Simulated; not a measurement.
Problem. The table gives one normalised radial function P(r) = r R(r) of Md+ in [Rn] 5f13 6d1 (r in bohr). Calculated with a radial shooting solver on a logarithmic mesh with Libxc functionals: scalar-relativistic Kohn-Sham, r2SCAN, spin-polarised, spherical densities, finite nucleus; open shells are filled with parallel spins first (spin-orbit coupling, left out, can overturn this in heavy ions); meta-GGA in the generalised Kohn-Sham scheme; Fermi nuclear charge, rms radius 5.89 fm (estimated from 0.836 A^(1/3) + 0.57 fm).

| r | P |
|---|---|
| 0.0004982 | 0.0000 |
| 0.0005846 | 0.0000 |
| 0.000686 | 0.0000 |
| 0.0008051 | 0.0000 |
| 0.0009448 | 0.0000 |
| 0.0011 | 0.0000 |
| 0.001291 | 0.0000 |
| 0.001515 | 0.0000 |
| 0.001777 | 0.0000 |
| 0.002086 | 0.0000 |
| 0.002448 | 0.0000 |
| 0.002872 | 0.0000 |
| 0.003371 | 0.0000 |
| 0.003956 | 0.0000 |
| 0.004605 | 0.0000 |
| 0.005404 | 0.0000 |
| 0.006342 | 0.0000 |
| 0.007442 | 0.0001 |
| 0.008734 | 0.0002 |
| 0.01025 | 0.0003 |
| 0.01203 | 0.0005 |
| 0.01411 | 0.0008 |
| 0.01656 | 0.0015 |
| 0.01928 | 0.0025 |
| 0.02263 | 0.0043 |
| 0.02655 | 0.0072 |
| 0.03116 | 0.0121 |
| 0.03657 | 0.0200 |
| 0.04291 | 0.0324 |
| 0.05036 | 0.0513 |
| 0.0591 | 0.0793 |
| 0.06935 | 0.1191 |
| 0.08074 | 0.1701 |
| 0.09474 | 0.2383 |
| 0.1112 | 0.3194 |
| 0.1305 | 0.4065 |
| 0.1531 | 0.4869 |
| 0.1797 | 0.5416 |
| 0.2109 | 0.5481 |
| 0.2474 | 0.4845 |
| 0.2904 | 0.3373 |
| 0.338 | 0.1224 |
| 0.3967 | -0.1619 |
| 0.4655 | -0.4668 |
| 0.5463 | -0.7421 |
| 0.6411 | -0.9408 |
| 0.7523 | -1.0354 |
| 0.8829 | -1.0269 |
| 1.036 | -0.9380 |
| 1.216 | -0.8006 |
| 1.415 | -0.6532 |
| 1.661 | -0.5020 |
| 1.949 | -0.3686 |
| 2.287 | -0.2590 |
| 2.684 | -0.1739 |
| 3.15 | -0.1112 |
| 3.697 | -0.0672 |
| 4.338 | -0.0379 |
| 5.091 | -0.0196 |
| 5.926 | -0.0095 |
| 6.955 | -0.0039 |
| 8.161 | -0.0014 |
| 9.578 | -0.0004 |
| 11.24 | -0.0001 |

Which n and l does it have? It may be an empty orbital.

Solution. n = 5, l = 3: the number of nodes gives n - l - 1 = 1, the rise at small r (about r^(l+1), flatter next to the nucleus through relativity) gives l, and the extent must fit the shell. The curve is that of 5f up; the table hardly tells the two spins apart. 5f up: eigenvalue -11.914 eV, 1 radial node at r = 0.363 bohr, <r> = 1.08 bohr, 90 % of the charge inside 1.75 bohr.

Timing: the run behind this took 0.32 s (wall time) on one thread (processor not recorded).
